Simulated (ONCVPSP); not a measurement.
Pseudopotential generation for Sr: ONCV, LDA (Perdew-Wang 92), fully relativistic.

ONCVPSP 4.0.1 was run on this input:

```
# ATOM AND REFERENCE CONFIGURATION
# atsym  z   nc   nv     iexc    psfile
  Sr 38.00    6    4  -001012      upf
#
#   n    l    f
    1    0    2.00
    2    0    2.00
    2    1    6.00
    3    0    2.00
    3    1    6.00
    3    2   10.00
    4    0    2.00
    4    1    6.00
    4    2    0.50
    5    0    1.50
#
# PSEUDOPOTENTIAL AND OPTIMIZATION
# lmax
    3
#
#   l,   rc,      ep,       ncon, nbas, qcut
    0    2.50    0.00    3    6    5.40
    1    2.40    0.00    4    8    5.00
    2    4.00    0.00    4    9    4.10
    3    3.70    0.46    3    7    3.10
#
# LOCAL POTENTIAL
# lloc, lpopt,  rc(5),   dvloc0
    4    5    2.35    0.00
#
# VANDERBILT-KLEINMAN-BYLANDER PROJECTORs
# l, nproj, debl
    0    2    2.80
    1    2    3.70
    2    2    2.40
    3    2    2.80
#
# MODEL CORE CHARGE
# icmod, fcfact, rcfact
    3    4.50    1.25
#
# LOG DERIVATIVE ANALYSIS
# epsh1, epsh2, depsh
   -3.00    5.00    0.02
#
# OUTPUT GRID
# rlmax, drl
    6.00    0.01
#
# TEST CONFIGURATIONS
# ncnf
    4
# nvcnf
#   n    l    f
    4
    4    0    2.00
    4    1    6.00
    4    2    0.00
    5    0    2.00
#
    4
    4    0    2.00
    4    1    6.00
    4    2    0.00
    5    0    1.00
#
    4
    4    0    2.00
    4    1    6.00
    4    2    0.00
    5    0    0.00
#
    4
    4    0    2.00
    4    1    6.00
    4    2    1.00
    5    0    1.00
#
```

Command:

```bash
oncvpspr.x < Sr.dat > Sr.out
```

Output (shortened: citation, most of the input echo, consistency checks and plot data are left out):

```
ONCVPSP  (Optimized Norm-Conservinng Vanderbilt PSeudopotential)
relativistic version 4.0.1

#   n    l    f        energy (Ha)
    1    0    2.00    -5.8453125D+02
    2    0    2.00    -7.9132390D+01
    2    1    6.00    -6.9562910D+01    -7.2072267D+01
    3    0    2.00    -1.2197496D+01
    3    1    6.00    -9.2471899D+00    -9.6327189D+00
    3    2   10.00    -4.6594054D+00    -4.7267396D+00
    4    0    2.00    -1.4807206D+00
    4    1    6.00    -8.0522145D-01    -8.4836889D-01
    4    2    0.50    -4.1337569D-02    -4.2886434D-02
    5    0    1.50    -1.2817852D-01

Reference configufation results
  iterations    22
  all-electron total energy (Ha)   -3.17607790D+03

Begin loop to  construct optimized pseudo wave functions
and semi-local pseudopoentials for all angular momenta

Calculating optimized projector #   1

 for l=   0

    Fraction of norm inside rc  0.976165
    Optimizing pswf for qcut=   5.41 a_B^-1,  ecut=  14.62 Ha
    Residual kinetic energy error=  2.40D-07 Ha

    Energy error per electron        Cutoff
         Ha          eV             Ha
         0.01000     0.27211        2.84
         0.00100     0.02721        7.80
         0.00010     0.00272       10.31
         0.00001     0.00027       12.09

Calculating optimized projector #   2

 for l=   0

    Fraction of norm inside rc  0.085907
    Optimizing pswf for qcut=   5.41 a_B^-1,  ecut=  14.62 Ha
    Residual kinetic energy error=  1.30D-07 Ha

    Energy error per electron        Cutoff
         Ha          eV             Ha
         0.01000     0.27211        2.19
         0.00100     0.02721        6.33
         0.00010     0.00272        9.57
         0.00001     0.00027       11.63

   Wellstate for l =  1  n =  7 kap= -2
     eigenvalue =   2.8948
     asymptotic potential =   3.3948
     half-point radius =  4.2248

Calculating optimized projector #   1

 for l=   1

    Fraction of norm inside rc  0.905058
    Optimizing pswf for qcut=   5.00 a_B^-1,  ecut=  12.49 Ha
    Residual kinetic energy error=  5.02D-07 Ha

    Energy error per electron        Cutoff
         Ha          eV             Ha
         0.01000     0.27211        5.89
         0.00100     0.02721        7.92
         0.00010     0.00272        9.56
         0.00001     0.00027       10.90

Calculating optimized projector #   2

 for l=   1

    Fraction of norm inside rc  0.167755
    Optimizing pswf for qcut=   5.00 a_B^-1,  ecut=  12.49 Ha
    Residual kinetic energy error=  3.12D-05 Ha

    Energy error per electron        Cutoff
         Ha          eV             Ha
         0.01000     0.27211        6.67
         0.00100     0.02721        8.04
         0.00010     0.00272       10.92
         0.00001     0.00027       22.84

   Wellstate for l =  1  n =  7 kap=  1
     eigenvalue =   2.8516

Calculating optimized projector #   1

 for l=   1

    Fraction of norm inside rc  0.915746
    Optimizing pswf for qcut=   5.00 a_B^-1,  ecut=  12.49 Ha
    Residual kinetic energy error=  1.17D-06 Ha

    Energy error per electron        Cutoff
         Ha          eV             Ha
         0.01000     0.27211        6.13
         0.00100     0.02721        8.21
         0.00010     0.00272        9.92
         0.00001     0.00027       11.25

Calculating optimized projector #   2

 for l=   1

    Fraction of norm inside rc  0.169307
    Optimizing pswf for qcut=   5.00 a_B^-1,  ecut=  12.49 Ha
    Residual kinetic energy error=  3.76D-05 Ha

    Energy error per electron        Cutoff
         Ha          eV             Ha
         0.01000     0.27211        6.91
         0.00100     0.02721        8.77
         0.00010     0.00272       11.40
         0.00001     0.00027       19.51

   Wellstate for l =  2  n =  8 kap= -3
     eigenvalue =   2.3587
     asymptotic potential =   2.8587
     half-point radius =  6.5729

Calculating optimized projector #   1

 for l=   2

    Fraction of norm inside rc  0.639465
    Optimizing pswf for qcut=   4.10 a_B^-1,  ecut=   8.41 Ha
    Residual kinetic energy error=  5.55D-08 Ha

    Energy error per electron        Cutoff
         Ha          eV             Ha
         0.01000     0.27211        3.68
         0.00100     0.02721        5.02
         0.00010     0.00272        6.16
         0.00001     0.00027        6.83

Calculating optimized projector #   2

 for l=   2

    Fraction of norm inside rc  0.266558
    Optimizing pswf for qcut=   4.10 a_B^-1,  ecut=   8.41 Ha
    Residual kinetic energy error=  1.46D-04 Ha

    Energy error per electron        Cutoff
         Ha          eV             Ha
         0.01000     0.27211        6.35
         0.00100     0.02721        7.50
         0.00010     0.00272        9.70
         0.00001     0.00027       22.43

   Wellstate for l =  2  n =  8 kap=  2
     eigenvalue =   2.3571

Calculating optimized projector #   1

 for l=   2

    Fraction of norm inside rc  0.650180
    Optimizing pswf for qcut=   4.10 a_B^-1,  ecut=   8.41 Ha
    Residual kinetic energy error=  5.88D-08 Ha

    Energy error per electron        Cutoff
         Ha          eV             Ha
         0.01000     0.27211        3.71
         0.00100     0.02721        5.05
         0.00010     0.00272        6.17
         0.00001     0.00027        6.85

Calculating optimized projector #   2

 for l=   2

    Fraction of norm inside rc  0.267477
    Optimizing pswf for qcut=   4.10 a_B^-1,  ecut=   8.41 Ha
    Residual kinetic energy error=  1.50D-04 Ha

    Energy error per electron        Cutoff
         Ha          eV             Ha
         0.01000     0.27211        6.36
         0.00100     0.02721        7.51
         0.00010     0.00272        9.73
         0.00001     0.00027       22.51

   Wellstate for l =  3  n =  5 kap= -4
     eigenvalue =   0.4600
     asymptotic potential =   0.9600
     half-point radius =  9.4941

   Wellstate for l =  3  n =  8 kap= -4
     eigenvalue =   3.2600
     asymptotic potential =   3.7600
     half-point radius =  6.0218

Calculating optimized projector #   1

 for l=   3

    Fraction of norm inside rc  0.261250
    Optimizing pswf for qcut=   3.10 a_B^-1,  ecut=   4.81 Ha
    Residual kinetic energy error=  5.96D-05 Ha

    Energy error per electron        Cutoff
         Ha          eV             Ha
         0.01000     0.27211        2.26
         0.00100     0.02721        3.51
         0.00010     0.00272        4.68
         0.00001     0.00027       13.70

Calculating optimized projector #   2

 for l=   3

    Fraction of norm inside rc  0.259510
    Optimizing pswf for qcut=   3.10 a_B^-1,  ecut=   4.81 Ha
    Residual kinetic energy error=  5.90D-02 Ha

    Energy error per electron        Cutoff
         Ha          eV             Ha
         0.01000     0.27211       19.13
         0.00100     0.02721       33.47
         0.00010     0.00272       70.91

   Wellstate for l =  3  n =  4 kap=  3
     eigenvalue =   0.4600

   Wellstate for l =  3  n =  8 kap=  3
     eigenvalue =   3.0153

Calculating optimized projector #   1

 for l=   3

    Fraction of norm inside rc  0.112706
    Optimizing pswf for qcut=   3.10 a_B^-1,  ecut=   4.81 Ha
    Residual kinetic energy error=  8.26D-06 Ha

    Energy error per electron        Cutoff
         Ha          eV             Ha
         0.01000     0.27211        1.07
         0.00100     0.02721        2.50
         0.00010     0.00272        3.66
         0.00001     0.00027        5.11

Calculating optimized projector #   2

 for l=   3

    Fraction of norm inside rc  0.259639
    Optimizing pswf for qcut=   3.10 a_B^-1,  ecut=   4.81 Ha
    Residual kinetic energy error=  3.40D-02 Ha

    Energy error per electron        Cutoff
         Ha          eV             Ha
         0.01000     0.27211       14.92
         0.00100     0.02721       27.66
         0.00010     0.00272       59.65

Construct Vanderbilt / Kleinmman-Bylander projectors

B matrix Hermiticity error, ll=  0  kap= -1
   1   2    7.4002D-05

  Orthonormal projector coefficients  1.7420E+00 -1.3245E-01

B matrix Hermiticity error, ll=  1  kap= -2
   1   2    2.2798D-04

  Orthonormal projector coefficients  7.4197E-01 -3.9863E-01

B matrix Hermiticity error, ll=  1  kap=  1
   1   2    2.3742D-04

  Orthonormal projector coefficients  6.7658E-01 -4.8297E-01

B matrix Hermiticity error, ll=  2  kap= -3
   1   2   -5.4665D-05

  Orthonormal projector coefficients -6.4630E-01 -2.8855E-01

B matrix Hermiticity error, ll=  2  kap=  2
   1   2   -5.5757D-05

  Orthonormal projector coefficients -6.4592E-01 -2.9417E-01

B matrix Hermiticity error, ll=  3  kap= -4
   1   2   -3.7314D-06

  Orthonormal projector coefficients  2.4993E+00 -4.6505E-01

B matrix Hermiticity error, ll=  3  kap=  3
   1   2    1.4256D-06

  Orthonormal projector coefficients  2.0272E+00 -4.3265E-01

 Orthonormal scalar projector coefficients, l =  1
  7.1849E-01 -4.2581E-01  8.0318E-04 -5.0872E-05

 Orthonormal spin-orbit projector coefficients, l =  1
  1.0255E-01 -2.2745E-02  2.1031E-02 -1.0193E-03

 Orthonormal scalar projector coefficients, l =  2
 -6.4608E-01 -2.9080E-01 -5.5229E-05 -6.2211E-07

 Orthonormal spin-orbit projector coefficients, l =  2
 -5.2418E-03  4.5607E-03  2.8209E-03 -4.2543E-05

 Orthonormal scalar projector coefficients, l =  3
  2.2754E+00 -4.4993E-01  2.0863E-02 -5.7168E-04

 Orthonormal spin-orbit projector coefficients, l =  3
  2.1192E-01 -7.8551E-02 -1.3699E-02  5.9495E-03

Model core correction analysis
  based on d2Exc/dn_idn_j

d2excae - all-electron derivatives

   -2.382340D-02   -2.081025D-02   -5.763142D-03   -1.750076D-03
   -2.081034D-02   -1.984532D-02   -7.545132D-03   -2.809856D-03
   -5.763171D-03   -7.545031D-03   -1.441204D-02   -1.635213D-02
   -1.750022D-03   -2.809468D-03   -1.634534D-02   -2.320732D-02

d2excps - pseudofunction derivatives with no core correction

   -4.123050D-02   -3.149918D-02   -6.655991D-03   -3.159740D-03
   -3.150023D-02   -2.956373D-02   -9.738226D-03   -3.869430D-03
   -6.655979D-03   -9.737979D-03   -1.833909D-02   -1.894929D-02
   -3.159996D-03   -3.868808D-03   -1.894009D-02   -2.602653D-02

rms 2nd derivative error    6.520459E-03

rmatch, rhocmatch    0.9324    5.1149

Teter function model core charge with specified parameters

d2excps - pseudofunction derivatives with core correction

   -3.081205D-02   -2.674540D-02   -6.450391D-03   -2.343567D-03
   -2.674536D-02   -2.679276D-02   -9.585394D-03   -3.528593D-03
   -6.450319D-03   -9.585121D-03   -1.832575D-02   -1.893706D-02
   -2.343466D-03   -3.527938D-03   -1.892786D-02   -2.596044D-02

rms 2nd derivative error    3.664123E-03

Pseudoatom total energy  -31.240176

Diagnostic tests using Vanderbilt-Kleinman-Bylander pseudopotentials
  relativistic with J = L +/- 1/2 projectors

   l  kap   rcore       rmatch      e in        delta e    norm test   slope test

   0  -1   2.5019765   2.5779420  -1.4807206  -0.0000001   1.0001178   1.0001085
   0  -1   2.5019765   2.5779420  -0.1281785   0.0000015   1.0000195   1.0000011

   1  -2   2.4137670   2.4870542  -0.8052214  -0.0000004   1.0000450   1.0000492
   1   1   2.4137670   2.4870542  -0.8483689   0.0000003   1.0000413   1.0000407
   1  -2   2.4137670   2.4870542   2.8947785   0.0000049   1.0000833   1.0000833
   1   1   2.4137670   2.4870542   2.8807882   0.0000037   1.0000885   1.0000885

   2  -3   4.0135041   4.1353627  -0.0413376  -0.0000001   0.9999828   0.9999864
   2   2   4.0135041   4.1353627  -0.0428864   0.0000001   0.9999830   0.9999777
   2  -3   4.0135041   4.1353627   2.3586624   0.0000183   1.0000631   1.0000631
   2   2   4.0135041   4.1353627   2.3563694   0.0000182   1.0000627   1.0000627

   3  -4   3.7132138   3.8259550   0.4600000  -0.0000369   0.9996994   0.9996994
   3   3   3.7132138   3.8259550   0.2152761  -0.0000270   0.9998068   0.9998068
   3  -4   3.7132138   3.8259550   3.2600000   0.2978839   0.9602117   0.9602117
   3   3   3.7132138   3.8259550   3.2597592   0.3148308   1.0133858   1.0133858

Diagnostic tests using Vanderbilt-Kleinman-Bylander pseudopotentials
  relativistic with scalar and spin-orbit non-local projectors

   l  kap   rcore       rmatch      e in        delta e    norm test   slope test

   0  -1   2.5019765   2.5779420  -1.4807206  -0.0000001   1.0001178   1.0001085
   0  -1   2.5019765   2.5779420  -0.1281785   0.0000015   1.0000195   1.0000011

   1  -2   2.4137670   2.4870542  -0.8052214   0.0000046   1.0000505   1.0000595
   1   1   2.4137670   2.4870542  -0.8483689   0.0000049   1.0000472   1.0000507
   1  -2   2.4137670   2.4870542   2.8947785   0.0000220   1.0000854   1.0000854
   1   1   2.4137670   2.4870542   2.8807882   0.0000204   1.0000910   1.0000910

   2  -3   4.0135041   4.1353627  -0.0413376   0.0000046   0.9999732   1.0000882
   2   2   4.0135041   4.1353627  -0.0428864   0.0000050   0.9999724   1.0000755
   2  -3   4.0135041   4.1353627   2.3586624   0.0000293   1.0000621   1.0000621
   2   2   4.0135041   4.1353627   2.3563694   0.0000292   1.0000617   1.0000617

   3  -4   3.7132138   3.8259550   0.4600000   0.0001014   0.9996884   0.9996884
   3   3   3.7132138   3.8259550   0.2152761   0.0001127   0.9997822   0.9997822
   3  -4   3.7132138   3.8259550   3.2600000   0.2978873   0.9602824   0.9602824
   3   3   3.7132138   3.8259550   3.2597592   0.3148376   1.0134780   1.0134780

Ghost test for J = L + 1/2

 Testing for bound ghosts
   n   l    E NL Schr. Eq   E Basis Diag.   E Cutoff

   1   0       -1.480721       -1.480720     20.64
   2   0       -0.128177       -0.110602     20.64

   2   1       -0.805222       -0.805218     52.18

   3   2       -0.041338       -0.040599     27.49

 Testing for highly-localized positive-energy ghosts
       l    <radius>/rc     E Basis Diag.   E Cutoff

       3        0.545966        3.403805     21.23  WARNING - GHOST(+)

Ghost test for J = L - 1/2

 Testing for bound ghosts
   n   l    E NL Schr. Eq   E Basis Diag.   E Cutoff

   1   0       -1.480721       -1.480720     20.64
   2   0       -0.128177       -0.110602     20.64

   2   1       -0.848369       -0.848366     52.18

   3   2       -0.042886       -0.042205     27.49

 Testing for highly-localized positive-energy ghosts
       l    <radius>/rc     E Basis Diag.   E Cutoff

       3        0.549156        3.417052     21.23  WARNING - GHOST(+)

Test configuration 0

   n   l kap    f        eae           eps        diff
   1   0  -1  2.0000 -584.53125350
   2   0  -1  2.0000  -79.13239003
   2   1  -2  4.0000  -69.56291024
   2   1   1  2.0000  -72.07226690
   3   0  -1  2.0000  -12.19749648
   3   1  -2  4.0000   -9.24718993
   3   1   1  2.0000   -9.63271892
   3   2  -3  6.0000   -4.65940542
   3   2   2  4.0000   -4.72673963
   4   0  -1  2.0000   -1.48072055   -1.48072067   -1.16E-07
   4   1  -2  4.0000   -0.80522145   -0.80522181   -3.56E-07
   4   1   1  2.0000   -0.84836889   -0.84836857    3.15E-07
   4   2  -3  0.3000   -0.04133757   -0.04133766   -8.92E-08
   4   2   2  0.2000   -0.04288643   -0.04288629    1.40E-07
   5   0  -1  1.5000   -0.12817852   -0.12817703    1.49E-06

    Total energies and differences
      AE_ref= -3.17607790E+03  AE_tst= -3.17607790E+03  dif=  0.00E+00
      PS_ref= -3.12401764E+01  PS_tst= -3.12401764E+01  dif= -1.07E-14
      PSP excitation error=  1.07E-14

Test configuration 1

   n   l kap    f        eae           eps        diff
   1   0  -1  2.0000 -584.55195508
   2   0  -1  2.0000  -79.15560951
   2   1  -2  4.0000  -69.58592720
   2   1   1  2.0000  -72.09523769
   3   0  -1  2.0000  -12.22043713
   3   1  -2  4.0000   -9.27015019
   3   1   1  2.0000   -9.65567732
   3   2  -3  6.0000   -4.68256020
   3   2   2  4.0000   -4.74989466
   4   0  -1  2.0000   -1.50312962   -1.49942596    3.70E-03
   4   1  -2  4.0000   -0.82592048   -0.82347349    2.45E-03
   4   1   1  2.0000   -0.86933607   -0.86677816    2.56E-03
   4   2  -3  0.0000   -0.05087523   -0.05087523    0.00E+00
   4   2   2  0.0000   -0.05262440   -0.05262440    0.00E+00
   5   0  -1  2.0000   -0.13380441   -0.13366617    1.38E-04

    Total energies and differences
      AE_ref= -3.17607790E+03  AE_tst= -3.17612009E+03  dif= -4.22E-02
      PS_ref= -3.12401764E+01  PS_tst= -3.12825239E+01  dif= -4.23E-02
      PSP excitation error=  1.49E-04

Test configuration 2

   n   l kap    f        eae           eps        diff
   1   0  -1  2.0000 -584.79128005
   2   0  -1  2.0000  -79.39449705
   2   1  -2  4.0000  -69.82482537
   2   1   1  2.0000  -72.33414296
   3   0  -1  2.0000  -12.45888232
   3   1  -2  4.0000   -9.50856042
   3   1   1  2.0000   -9.89410865
   3   2  -3  6.0000   -4.92093543
   3   2   2  4.0000   -4.98827749
   4   0  -1  2.0000   -1.73862019   -1.73512371    3.50E-03
   4   1  -2  4.0000   -1.05953327   -1.05687321    2.66E-03
   4   1   1  2.0000   -1.10326597   -1.10050744    2.76E-03
   4   2  -3  0.0000   -0.25599390   -0.25599390    0.00E+00
   4   2   2  0.0000   -0.25842797   -0.25842797    0.00E+00
   5   0  -1  1.0000   -0.31535793   -0.31505336    3.05E-04

    Total energies and differences
      AE_ref= -3.17607790E+03  AE_tst= -3.17589745E+03  dif=  1.80E-01
      PS_ref= -3.12401764E+01  PS_tst= -3.10601038E+01  dif=  1.80E-01
      PSP excitation error=  3.73E-04

Test configuration 3

psatom_r: WARNING lschvkbb convergence error n,l,kap,iter=   3   2  -3

ea(ii),et,emin,emax -4.133766E-02 -4.547142E-02 -4.547142E-02 -4.547142E-02

psatom_r: WARNING lschvkbb convergence error n,l,kap,iter=   2   1  -2

ea(ii),et,emin,emax -8.107482E-01 -7.296734E-01 -7.296734E-01 -7.296734E-01

psatom_r: WARNING lschvkbb convergence error n,l,kap,iter=   3   2  -3

ea(ii),et,emin,emax -4.133766E-02 -3.720389E-02 -3.720389E-02 -3.720389E-02

psatom_r: WARNING lschvkbb convergence error n,l,kap,iter=   2   0  -1

ea(ii),et,emin,emax -1.320350E-01 -1.188315E-01 -1.188315E-01 -1.188315E-01
run_config_r: WARNING for fully non-local PS atom,
 WARNING no output for configuration 4

Test configuration 4

   n   l kap    f        eae           eps        diff
   1   0  -1  2.0000 -584.51838728
   2   0  -1  2.0000  -79.11742669
   2   1  -2  4.0000  -69.54811567
   2   1   1  2.0000  -72.05751103
   3   0  -1  2.0000  -12.18267655
   3   1  -2  4.0000   -9.23234957
   3   1   1  2.0000   -9.61788341
   3   2  -3  6.0000   -4.64440332
   3   2   2  4.0000   -4.71173857
   4   0  -1  2.0000   -1.46592516   -1.46822627   -2.30E-03
   4   1  -2  4.0000   -0.79171594   -0.79298404   -1.27E-03
   4   1   1  2.0000   -0.83466159   -0.83601335   -1.35E-03
   4   2  -3  0.6000   -0.03635583   -0.03649106   -1.35E-04
   4   2   2  0.4000   -0.03775038   -0.03790589   -1.56E-04
   5   0  -1  1.0000   -0.12540947   -0.12523828    1.71E-04

    Total energies and differences
      AE_ref= -3.17607790E+03  AE_tst= -3.17603416E+03  dif=  4.37E-02
      PS_ref= -3.12401764E+01  PS_tst= -3.11965287E+01  dif=  4.36E-02
      PSP excitation error=  8.92E-05
```

The run took about 11 s on one core of a shared server CPU.
